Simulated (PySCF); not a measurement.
Frontier orbitals and the lowest excitations

Cu(SMe2)Me, C3H9CuS (singlet state).
Geometry (PBE0-D3(BJ)/def2-SVP, Å), atoms numbered from 1 in this order:
```
atom  x, y, z in Å
Cu1   -0.352    0.675   -1.044
S2    -0.315    0.589    1.205
C3     1.425    0.259    1.568
C4    -1.041   -1.028    1.560
H5     1.804   -0.570    0.954
H6     1.549    0.036    2.637
H7     1.981    1.173    1.321
H8    -0.582   -1.810    0.939
H9    -0.926   -1.265    2.627
H10   -2.109   -0.957    1.317
C11   -0.360    0.706   -2.956
H12   -1.390    0.732   -3.353
H13    0.135   -0.181   -3.387
H14    0.163    1.597   -3.347
```

Method used: PySCF, TDDFT wB97X-D/def2-SVPD, vertical, gas phase, core orbitals frozen in the response.

Frontier orbitals with the atoms that hold most of them (Löwdin shares over 4%, at most four atoms; ? is withheld):

| orbital | ε (eV) | atoms |
| --- | --- | --- |
| LUMO+2 | 1.77 | Cu1 41%, S2 40%, C4 4%, C3 4% |
| LUMO+1 | 1.35 | Cu1 35%, S2 21%, C3 8%, C4 8% |
| LUMO | ? | ? |
| HOMO | -7.40 | Cu1 38%, C11 36%, H12 6%, H14 6% |
| HOMO-1 | -8.86 | ? |
| HOMO-2 | -9.10 | Cu1 88%, C11 4% |
| HOMO-3 | -9.14 | Cu1 79%, C11 7%, S2 6% |

(1) Which atoms hold the LUMO, and with what shares?

(2) Give the leading atoms of the HOMO-1.

(3) What is the LUMO energy, and the HOMO–LUMO gap?

Answers

(1) S2 (bonded to 2 C and Cu) 43%; Cu1 (bonded to C and S) 25%; C4 (bonded to S and 3 H) 8%; C3 (bonded to S and 3 H) 8%. By element: sulfur 43%, copper 25%, carbon 16% or more.

(2) Cu1 (bonded to C and S) 63%; S2 (bonded to 2 C and Cu) 19%; C11 (bonded to Cu and 3 H) 7%.

(3) ε(LUMO) = 1.31 eV; the gap is 8.71 eV (0.3200 hartree).

Problem. How does S1 compare with the orbital gap of 8.71 eV?

Solution. S1 is at 4.55 eV (f = 0.055), 4.16 eV below the gap, made of HOMO→LUMO (87%). Without the coupling terms of the response equations the lowest excitation would equal the gap.

Problem. One configuration dominates each of S1 and S4. Which, and how do the shares of the two leading atoms of either orbital change from the occupied to the empty one?

Solution. 
- S1 (4.55 eV, f 0.055), HOMO→LUMO (87%): Cu1 38% → 25%, C11 36% → at most 8%, S2 at most 7% → 43%; the Löwdin share of copper is 38% in HOMO and 25% in LUMO
- S4 (5.34 eV, f 0.0024), HOMO-1→LUMO (78%): Cu1 63% → 25%, S2 19% → 43%; the Löwdin share of copper is 63% in HOMO-1 and 25% in LUMO

Löwdin shares depend on the basis, the more so with diffuse functions.

The TDDFT wB97X-D/def2-SVPD run behind this (14 atoms in its input) took 55 s on one thread of Arm Neoverse V2, with a peak memory of 0.93 GiB. The host was shared with other jobs, which can slow a run.
